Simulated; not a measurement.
Input (CCSD(T)/aug-cc-pVDZ):

Input:
```yaml
crystal:
  periodic: [false, false, false]
  atoms:
    - {symbol: C, position_ang: [1.56741911, 0.19226190, -0.24238186]}
    - {symbol: C, position_ang: [0.25541148, 0.08046390, 0.08999925]}
    - {symbol: C, position_ang: [-0.91196046, 0.43794183, 0.72246319]}
    - {symbol: C, position_ang: [-0.97167878, -0.65593163, -0.33290280]}
    - {symbol: H, position_ang: [2.04624097, -0.53299267, -0.89217095]}
    - {symbol: H, position_ang: [2.19702805, 0.97552997, 0.17314871]}
    - {symbol: H, position_ang: [-1.42213992, 1.39605464, 0.69285021]}
    - {symbol: H, position_ang: [-1.16542224, -1.69042698, -0.02450359]}
    - {symbol: H, position_ang: [-1.29085491, -0.47658087, -1.37239106]}
basis:
  gaussian:
    orbitals: aug-cc-pVDZ
total_charge: -1
magnetization: {spin_polarized: false}
correlation: {method: ccsd_t, electrons: outside_noble_gas}
output: {forces: true}
```

Output:

```
Functional definition: HF
integrals: 0.33 GiB planned
1375 factors; integrals over basis functions are off by at most 4.8e-4 eV
mean field: 0.51 GiB planned
mean field evaluation 1: about -4195.2538 eV, gradient 2.5e1 eV
mean field evaluation 2: about -4195.2541 eV, gradient 2.5e1 eV
mean field evaluation 4: about -4197.4179 eV, gradient 3.4e0 eV
mean field evaluation 8: about -4197.4642 eV, gradient 9.8e-4 eV
mean field evaluation 16: about -4197.4628 eV, gradient 3.0e-1 eV
mean field -4197.46420705 eV, -154.2539644658 hartree, gradient 9.7e-7 eV, S^2 0.000000; 0 other end points of the search recorded, 0 dependent functions left out
4 core orbitals not correlated
reference -4197.46420705 eV, -154.2539644658 hartree; 11, 11 occupied and 122, 122 virtual orbitals, 1375 factors
densities: 1.88 GiB planned
second order -15.79417874 eV of doubles, -0.00000000 eV of singles
coupled cluster: 0.99 GiB planned
cycle   1  -16.10666770 eV  change   -3.1e-1 eV  update   1.0e-1
cycle   2  -16.54698002 eV  change   -4.4e-1 eV  update   3.1e-2
cycle   3  -16.65734902 eV  change   -1.1e-1 eV  update   1.8e-2
cycle   4  -16.65455560 eV  change    2.8e-3 eV  update   5.8e-3
cycle   5  -16.65214684 eV  change    2.4e-3 eV  update   3.6e-3
cycle   6  -16.65254555 eV  change   -4.0e-4 eV  update   1.6e-3
cycle   7  -16.65214866 eV  change    4.0e-4 eV  update   8.9e-4
cycle   8  -16.65191935 eV  change    2.3e-4 eV  update   4.8e-4
cycle   9  -16.65207139 eV  change   -1.5e-4 eV  update   2.3e-4
cycle  10  -16.65216456 eV  change   -9.3e-5 eV  update   1.1e-4
cycle  11  -16.65208492 eV  change    8.0e-5 eV  update   4.9e-5
cycle  12  -16.65210208 eV  change   -1.7e-5 eV  update   2.5e-5
cycle  13  -16.65210716 eV  change   -5.1e-6 eV  update   1.3e-5
cycle  14  -16.65211166 eV  change   -4.5e-6 eV  update   7.3e-6
cycle  15  -16.65211662 eV  change   -5.0e-6 eV  update   3.6e-6
perturbative correction -0.75200075 eV, -0.0276355178 hartree
the calculation of the forces begins
Total energy: -4214.86832443 eV, -154.8935539823 hartree
Atom 0 at     1.567419     0.192262    -0.242382 Å, force     0.873888     0.120592    -0.234541 eV/Å
Atom 1 at     0.255411     0.080464     0.089999 Å, force     0.250999    -0.205293    -0.070461 eV/Å
Atom 2 at    -0.911960     0.437942     0.722463 Å, force    -0.850363     0.421335     1.010742 eV/Å
Atom 3 at    -0.971679    -0.655932    -0.332903 Å, force    -0.348827    -0.540960    -0.356368 eV/Å
Atom 4 at     2.046241    -0.532993    -0.892171 Å, force     0.212454    -0.348560    -0.313717 eV/Å
Atom 5 at     2.197028     0.975530     0.173149 Å, force     0.284304     0.366279     0.208673 eV/Å
Atom 6 at    -1.422140     1.396055     0.692850 Å, force    -0.239100     0.432278     0.006228 eV/Å
Atom 7 at    -1.165422    -1.690427    -0.024504 Å, force    -0.052142    -0.368587     0.142929 eV/Å
Atom 8 at    -1.290855    -0.476581    -1.372391 Å, force    -0.131214     0.122916    -0.393485 eV/Å
Dipole moment:    -0.043362    -0.049713    -0.326720 e Å
```

It need not be the lowest isomer of its formula. Whether it binds its extra electron was not tested at this geometry.
